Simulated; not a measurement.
Values are calculated unless marked as measured or tabulated.
Sr2+, configuration [Ar] 3d10 4s1.75 4p6 4d0.25 (fractional occupations, a model configuration).

Code: a radial shooting solver on a logarithmic mesh with Libxc functionals. Model: scalar-relativistic Kohn-Sham, exchange-only B88, spin-polarised, spherical densities, finite nucleus; open shells are filled with parallel spins first (spin-orbit coupling, left out, can overturn this in heavy ions); Fermi nuclear charge, rms radius 4.224 fm.

Energy parts (eV):
| part | energy |
|---|---|
| total | -86454.631 |
| kinetic | 88702.296 |
| electron-nucleus | -207747.068 |
| Hartree | 35398.989 |
| exchange | -2808.848 |

Orbitals (lengths in bohr, moments of r in powers of bohr; <r^-3> diverges for s and p1/2):
| orbital | occ. | eigenvalue (eV) | <1/r> | <r^-3> | <r^4> |
|---|---|---|---|---|---|
| 1s up | 1 | -15954.96 | 39.00 | - | 0.00001102 |
| 1s down | 1 | -15954.93 | 39.00 | - | 0.00001102 |
| 2s up | 1 | -2172.662 | 8.703 | - | 0.002122 |
| 2s down | 1 | -2172.620 | 8.703 | - | 0.002122 |
| 2p up | 3 | -1932.443 | 8.498 | 1804 | 0.001527 |
| 2p down | 3 | -1932.404 | 8.498 | 1804 | 0.001527 |
| 3s up | 1 | -347.7179 | 2.917 | - | 0.1214 |
| 3s down | 1 | -347.6561 | 2.917 | - | 0.1213 |
| 3p up | 3 | -270.2141 | 2.762 | 279.2 | 0.1402 |
| 3p down | 3 | -270.1473 | 2.763 | 279.2 | 0.1400 |
| 3d up | 5 | -142.1698 | 2.508 | 35.28 | 0.1872 |
| 3d down | 5 | -142.0891 | 2.508 | 35.29 | 0.1866 |
| 4s up | 1 | -54.6682 | 0.9974 | - | 6.551 |
| 4s down | 0.75 | -54.2123 | 0.9978 | - | 6.554 |
| 4p up | 3 | -36.3750 | 0.8596 | 32.07 | 12.12 |
| 4p down | 3 | -35.9185 | 0.8595 | 32.07 | 12.15 |
| 4d up | 0.25 | -13.1056 | 0.5329 | 1.678 | 96.59 |
| 4d down | 0 | -12.6819 | 0.5315 | 1.666 | 98.05 |

The highest occupied level is 4d up at -13.106 eV. The electron density at the nucleus is 6.198e+04 e/bohr^3 (large components only). The density falls to 0.001 e/bohr^3 at r = 3.44 bohr. The spin density at the nucleus is 17.32 e/bohr^3 (1s 0.09, 2s 0.01, 3s 0.00, 4s 17.23).

The run behind this took 0.23 s (wall time) on one thread (processor not recorded).
